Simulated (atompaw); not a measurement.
**Cm (Z = 96): one change to a PAW (atompaw) potential, before and after**

```json
{
 "Element": "Cm (Z = 96)",
 "Generator": "atompaw 4.2.0.5",
 "Type": "PAW",
 "Functional": "PBE",
 "Relativity": "scalar-relativistic",
 "Frozen core": "[Xe] 4f14 5d10",
 "Valence charge": "18",
 "Reference configuration": "5f6.5 6s2 6p6 6d1.5 7s2 7p0",
 "Partial waves": "6s (bound): rc 1.70 bohr; 7s (bound): rc 2.85 bohr; 6p (bound): rc 1.85 bohr; 7p (bound, empty): rc 2.75 bohr; 6d (bound): rc 2.85 bohr; 6d channel at 1 Ry: rc 2.85 bohr; 5f (bound): rc 1.60 bohr; 5f channel at 3.8 Ry: rc 1.60 bohr",
 "Local potential": "bessel scheme, radius 2.05 bohr",
 "Core correction": "smooth core density matched at 1.80 bohr",
 "Augmentation charge": "sinc compensation charge, radius 2.65 bohr; PAW radius 2.85 bohr; waves and projectors: modrrkj vanderbiltortho"
}
```

Change: augmentation sinc compensation charge, radius 2.65 bohr; PAW radius 2.85 bohr; waves and projectors: custom polynom gramschmidtortho.

Cutoffs: the cutoffs (Ry, on a coarse ladder) from which the occupation-weighted sum of valence levels, in a spherical-Bessel basis at the reference potential, stays within 10 and 1 mRy of its value at 400 Ry; they do not see the model core or the augmentation charge, which bear on the density cutoff.

What does the change do?

The potential gets harder (70 Ry and 110 Ry → 80 Ry and 120 Ry); the range in which the d phases agree widens (upper end -0.2 → at the end of the scan); the range in which the f phases agree widens (upper end -0.6 → at the end of the scan); neither file shows a bound ghost.

```tsv
quantity	base	changed
cutoff, loose	70 Ry	80 Ry
cutoff, tight	110 Ry	120 Ry
loose cutoff by channel (10 mRy a level)	s 10 Ry, p 12 Ry, d 8 Ry, f 45 Ry	s 15 Ry, p 12 Ry, d 8 Ry, f 45 Ry
bound ghosts	none	none
s: phases at 2.86 bohr within 0.05 rad from the reference energy up to (Ry; the scan ends near 5)	4.8	to the end of the scan
p: phases at 2.86 bohr within 0.05 rad from the reference energy up to (Ry; the scan ends near 5)	to the end of the scan	to the end of the scan
d: phases at 2.86 bohr within 0.05 rad from the reference energy up to (Ry; the scan ends near 5)	-0.2	to the end of the scan
f: phases at 2.86 bohr within 0.05 rad from the reference energy up to (Ry; the scan ends near 5)	-0.6	to the end of the scan
lowest overlap eigenvalue by channel	s 0.54, p 0.67, d 1.00, f 1.00	s 0.41, p 0.53, d 0.94, f 0.98
```

 The cutoffs see the waves, projectors and local potential, not the compensation charge or the core.

Timing: of two timed runs behind this, the shorter took 16 s of wall time and the longer 17 s, on one thread (processor not recorded).
